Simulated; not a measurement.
Results of a calculation; reference values are marked as such.
Lr V, configuration [Rn] 5f13. Level of theory: scalar-relativistic Kohn-Sham, PBE, spin-polarised, spherical densities, finite nucleus; open shells are filled with parallel spins first (spin-orbit coupling, left out, can overturn this in heavy ions); Fermi nuclear charge, rms radius 5.95 fm (estimated from 0.836 A^(1/3) + 0.57 fm) (a radial shooting solver on a logarithmic mesh with Libxc functionals).

Normalised radial functions P(r) = r R(r), r in bohr:

r            6s up    6p up  6p down
0.0004863   0.0678   0.0012   0.0012
0.0007491   0.0875   0.0024   0.0024
0.001163    0.1108   0.0047   0.0047
0.001792    0.1347   0.0091   0.0091
0.002782    0.1547   0.0178   0.0177
0.004285    0.1594   0.0336   0.0334
0.006653    0.1314   0.0618   0.0616
0.01025     0.0519   0.1054   0.1050
0.01591    -0.0843   0.1606   0.1600
0.02451    -0.2136   0.1931   0.1924
0.03806    -0.1890   0.1292   0.1287
0.05862     0.0914  -0.0790  -0.0787
0.09102     0.3250  -0.2619  -0.2609
0.1402     -0.0505  -0.0325  -0.0324
0.2177     -0.4381   0.3593   0.3580
0.3353      0.2888  -0.0445  -0.0444
0.5207      0.4763  -0.5200  -0.5180
0.802      -0.7658   0.2790   0.2779
1.245      -1.0407   0.9917   0.9898
1.918      -0.3683   0.6361   0.6382
2.978      -0.0361   0.1381   0.1398
4.588      -0.0007   0.0078   0.0079

6s up: eigenvalue -113.45 eV, 5 radial nodes at r = 0.0123, 0.0524, 0.135, 0.295, 0.624 bohr, <r> = 1.16 bohr, 90 % of the charge inside 1.64 bohr. 6p up: eigenvalue -70.720 eV, 4 radial nodes at r = 0.0510, 0.145, 0.327, 0.719 bohr, <r> = 1.44 bohr, 90 % of the charge inside 2.06 bohr. 6p down: eigenvalue -70.358 eV, 4 radial nodes at r = 0.0510, 0.145, 0.327, 0.719 bohr, <r> = 1.44 bohr, 90 % of the charge inside 2.07 bohr.

Timing: the run behind this took 0.37 s (wall time) on one thread (processor not recorded).
